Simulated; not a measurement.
`CCC(C)CC(C)C` + `OB(O)[TeH]` → `CC(C)[Te]B(O)O` + `CCC(C)C`  (substitution at a C–C bond)

Program: an electronic-structure code. Geometries: PBE0-D4/def2-TZVP. ΔE: electronic, gas phase. CCSD(T)/CBS is the MP2 limit (def2-TZVPP, def2-QZVPP) plus CCSD(T) − MP2 in def2-TZVPP, frozen cores. DFT in def2-TZVPP. HSE06 is defined as in plane-wave codes. def2 core potentials past Kr. For Te outer-core shells are correlated without core-valence functions, which leaves a few kJ/mol of doubt a bond. Each species was taken in one conformer, which may not be the lowest.

`CCC(C)CC(C)C`:

```xyz
26

C     2.868   -0.883    0.486
C     1.620   -0.015    0.504
C     0.666   -0.252   -0.665
C     1.333    0.017   -2.007
C    -0.599    0.597   -0.548
C    -1.449    0.419    0.707
C    -2.657    1.344    0.647
C    -1.889   -1.024    0.905
H     3.462   -0.731    1.390
H     3.511   -0.661   -0.368
H     2.606   -1.944    0.437
H     1.085   -0.193    1.442
H     1.905    1.045    0.515
H     0.374   -1.310   -0.646
H     0.628   -0.132   -2.829
H     2.186   -0.640   -2.183
H     1.690    1.051   -2.061
H    -0.313    1.655   -0.630
H    -1.234    0.392   -1.420
H    -0.851    0.716    1.578
H    -3.259    1.272    1.557
H    -3.301    1.085   -0.199
H    -2.354    2.387    0.526
H    -1.040   -1.696    1.051
H    -2.539   -1.118    1.779
H    -2.449   -1.380    0.034
```

`OB(O)[TeH]`:

Cartesian coordinates in Å:
```
O 0.682 1.044 -0.727
B 0.234 -0.174 -0.345
O 0.641 -1.234 -1.083
Te -1.096 -0.467 1.391
H 0.374 1.769 -0.183
H 0.314 -2.088 -0.799
H -1.148 1.150 1.745
```

`CC(C)[Te]B(O)O`:

Z-matrix (Å, degrees):
```
C
C 1 1.513
H 1 1.093 2 111.2
H 1 1.090 2 111.6 3 121.2
H 1 1.097 2 109.6 3 -119.2
C 2 1.515 1 112.8 3 60.2
Te 2 2.176 1 111.2 3 -62.0
H 2 1.091 1 110.2 3 -175.9
H 6 1.092 2 112.1 1 177.8
H 6 1.095 2 109.7 1 57.8
H 6 1.094 2 111.4 1 -60.9
B 7 2.175 2 95.9 1 -73.1
O 12 1.364 7 122.9 2 178.7
O 12 1.358 7 118.4 2 -1.7
H 13 0.958 12 115.0 7 -0.7
H 14 0.963 12 111.7 7 -179.5
```

`CCC(C)C`:

Z-matrix (Å, degrees):
```
C
C 1 1.519
H 1 1.094 2 111.0
H 1 1.092 2 112.0 3 120.3
H 1 1.092 2 111.1 3 -119.7
C 2 1.527 1 114.7 3 -56.1
H 2 1.098 1 109.7 3 -178.7
H 2 1.096 1 109.1 3 65.7
C 6 1.522 2 112.3 1 -62.6
C 6 1.522 2 110.4 1 173.6
H 6 1.099 2 107.5 1 56.0
H 9 1.092 6 112.2 2 60.5
H 9 1.095 6 110.5 2 -59.9
H 9 1.093 6 111.0 2 -179.2
H 10 1.093 6 111.4 2 -177.8
H 10 1.095 6 110.6 2 62.5
H 10 1.093 6 111.4 2 -57.2
```

| level | ΔE (kJ/mol) | difference from CCSD(T)/CBS |
| --- | --- | --- |
| PBE-D4 | -17.7 | 1.4 |
| revPBE-D4 | -15.5 | 3.6 |
| BLYP-D4 | -21.9 | -2.8 |
| B97M-V | -9.1 | 10.0 |
| PBE0-D4 | -13.4 | 5.7 |
| r2SCAN0-D4 | -11.3 | 7.8 |
| HSE06-D4 | -14.1 | 5.0 |
| B2PLYP | -19.4 | -0.3 |
| revPBE | -22.9 | -3.8 |
| r2SCANh | -14.4 | 4.7 |
| r2SCAN0 | -12.6 | 6.5 |
| BHLYP | -13.2 | 5.9 |
| LC-ωPBE | -8.4 | 10.7 |
| MP2/def2-SVP | -7.9 | 11.2 |
| MP2/def2-TZVPP | -21.8 | -2.7 |
| SCS-MP2/def2-TZVPP | -20.1 | -1.0 |
| CCSD(T)/CBS | -19.1 | 0 |

Largest T1 diagnostic among the species: 0.012.

At CCSD(T), def2-SVP lies +16.0 kJ/mol from the extrapolated value and def2-TZVPP +4.6 kJ/mol. Leaving LDA and LC-ωPBE aside and taking each functional with its dispersion term where it has one, the values spread over 12.8 kJ/mol, from BLYP-D4 to B97M-V. LDA lies +13.3 kJ/mol from PBE without D4.

CCSD(T)/CBS has its own doubt, a few kJ/mol and more with outer-core shells, so smaller differences from it don't rank the levels.

Wall-clock times of runs on species here (7 to 26 atoms): BLYP-D4/def2-TZVPP single point (4 runs), 1.6 to 22 s each on 2 to 6 threads, plus one NVIDIA H100 GPU for 3 of the runs; PBE0-D4/def2-TZVPP single point (4 runs), 1.6 to 21 s each on 2 to 6 threads, plus one NVIDIA H100 GPU for 3 of the runs; r2SCAN0-D4/def2-TZVPP single point (4 runs), 2.1 to 12 s each on 2 to 6 threads, plus one NVIDIA H100 GPU for 3 of the runs; B97M-V/def2-TZVPP single point (4 runs), 2.6 to 17 s each on 2 to 6 threads, plus one NVIDIA H100 GPU for 3 of the runs; CCSD(T)/def2-TZVPP single point (4 runs), 13 s to 1.8 min each on 2 to 6 threads, plus one NVIDIA H100 GPU for 3 of the runs; PBE0-D4/def2-TZVP vibrational analysis (2 runs), 92 s to 2.9 min each on 2 to 3 threads, plus one NVIDIA H100 GPU for one of the runs. The processor was AMD EPYC 7R13 (where recorded). Some hosts and some GPUs were shared, so the times are rough. The program was a development build.
